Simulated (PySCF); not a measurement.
**Two-dimensional NMR puzzle**

Compound of formula C₈H₄F₂O₂. Correlations simulated from computed shifts and the bond graph:

HSQC (one-bond C–H):
```tsv
δH	δC
9.15	142.2
8.88	146.9
8.07	135.3
```

COSY cross peaks (H two or three bonds apart, from the bond graph; peaks can be absent where the dihedral angle is near 90°):
```tsv
δH	δH
8.88	8.07
```

HMBC (two and three bonds, from the bond graph):
```tsv
δH	δC
9.15	164.9, 146.9, 131.0
8.88	164.9, 146.9, 142.2, 135.3, 131.0
8.07	146.9, 131.0
```

Carbons without hydrogens: δ 164.9, 131.0.

- PBE0/pcSseg-1 with gauge-including orbitals
- GFN2-xTB geometry
- code: PySCF
- no solvent model, single conformer, equivalent nuclei averaged, relativity neglected

References, each an isolated molecule treated in the same way: ¹H (σ = 31.72 ppm) and ¹³C (σ = 186.93 ppm) vs TMS.

Exchangeable hydrogens are left out of these lists.

Problem. Work out the connectivity.

Solution. `InChI=1S/C8H4F2O2/c9-7(11)5-2-1-3-6(4-5)8(10)12/h1-4H`.

Atom-mapped SMILES (the numbers label the heavy atoms): `[O:1]=[C:2]([F:3])[c:4]1[cH:5][cH:6][cH:7][c:8]([C:9](=[O:10])[F:11])[cH:12]1`. Hydrogens are named by the atom that carries them.

- δC 164.9 is C2/C9, a carbonyl carbon.
- δC 146.9 is C5/C7, an aromatic CH (δH 8.88).
- δC 142.2 is C12, an aromatic CH (δH 9.15).
- δC 135.3 is C6, an aromatic CH (δH 8.07).
- δC 131.0 is C4/C8, a substituted aromatic carbon.
- HMBC from δH 9.15 reaches the proton-free carbons C2/C9, C4/C8.
- HMBC from δH 8.88 reaches the proton-free carbons C2/C9, C4/C8.
- HMBC from δH 8.07 reaches the proton-free carbon C4/C8.
- COSY links 8.88–8.07.

This is the structure that produced the data.

Shifts are as computed. Against solution values, carbons near 30 ppm lie about +3 ppm off and those near 130 ppm about +5 ppm. Of 1211 compounds with measured shifts, 218 miss one by over three times the rms of a fit or turn the order of signals round; such compounds aren't used in these exercises.

Time and hardware: the PBE0/pcSseg-1 NMR shielding run behind this (16 atoms in its input) took 3.2 min of wall time on one thread (processor not recorded).
